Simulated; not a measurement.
A nudged elastic band was laid between two geometries of CH7N3Si (12 atoms, charge 0, multiplicity 1).

Method: RKS B3LYP-D4/def2-SVP.

* movable images: 5
* climbing image: yes
* spring: 5.0 eV/Å²
* optimiser: quadratic models (default)
* start path: through a guess of the saddle point
* force threshold: 0.05 eV/Å
* iteration limit: 60
* end points: relaxed

Image 0:

```xyz
12
Properties=species:S:1:pos:R:3
N -1.532 -0.647 0.819
C -0.281 -0.767 0.556
N 0.390 -1.922 0.878
Si 0.705 0.624 -0.311
N -0.477 1.610 -1.109
H -1.869 0.258 0.477
H 1.400 -1.956 0.864
H -0.090 -2.591 1.473
H 1.756 -0.004 -1.178
H 1.399 1.499 0.678
H -1.013 1.236 -1.886
H -0.311 2.604 -1.228
```

Image 6:

```xyz
12
Properties=species:S:1:pos:R:3
N -1.513 -0.620 0.887
C -0.262 -0.730 0.620
N 0.457 -1.818 1.065
Si 0.712 0.640 -0.290
N -0.476 1.584 -1.130
H -1.864 0.275 0.534
H -0.091 -2.581 1.455
H 1.286 -2.093 0.551
H 1.760 -0.022 -1.138
H 1.405 1.560 0.656
H -1.017 1.175 -1.886
H -0.319 2.573 -1.292
```

Q: What changes between the two ends?

A: No bond is made or broken. The dihedral N1–C2–N3–H7 goes from -167 to 11°.

Q: What energy profile does the band end with?

A: The run converged. The highest image is number 3 of 0 to 6, 46.3 kJ/mol above the first end and 48.1 kJ/mol above the last; the last end lies 1.8 kJ/mol below the first. A vibrational analysis at the climbing image gives one clearly imaginary mode, 449i cm⁻¹: a first-order saddle point.

```tsv
image	path coordinate (Å)	energy (kJ/mol)	dihedral N1–C2–N3–H7 (°)
0	0.00	0.0	-167
1	0.84	1.1	-154
2	1.69	20.0	-112
3	2.53	46.3	-57
4	3.28	24.1	-16
5	4.03	1.0	7
6	4.78	-1.8	11
```

Q: What is the geometry of the highest image?

A: 
```xyz
12
Properties=species:S:1:pos:R:3:forces:R:3
N -1.439 -0.779 0.788 0.01 0.00 0.00
C -0.190 -0.761 0.549 -0.01 -0.01 0.01
N 0.695 -1.787 1.054 0.02 0.01 -0.01
Si 0.699 0.579 -0.469 0.00 0.00 -0.01
N -0.499 1.690 -1.071 0.01 -0.01 0.02
H -1.874 0.044 0.345 0.00 0.00 0.00
H 0.604 -1.812 2.074 -0.01 0.00 0.01
H 0.348 -2.698 0.742 -0.01 0.00 0.00
H 1.469 -0.094 -1.558 0.00 0.00 0.00
H 1.629 1.338 0.415 0.00 0.00 0.00
H -0.943 1.545 -1.973 0.00 0.01 0.00
H -0.423 2.680 -0.862 -0.01 0.01 -0.01
```

Q: What are the harmonic wavenumbers there?

A: 449i, 71, 149, 157, 315, 330, 358, 452, 567, 657, 710, 819, 880, 901, 911, 936, 956, 1080, 1185, 1351, 1544, 1577, 1709, 2201, 2221, 3387, 3452, 3524, 3576, 3668 cm⁻¹.

Run time: 5.5 min on 2 threads of Arm Neoverse N1, on a shared host, peak memory 0.25 GiB.
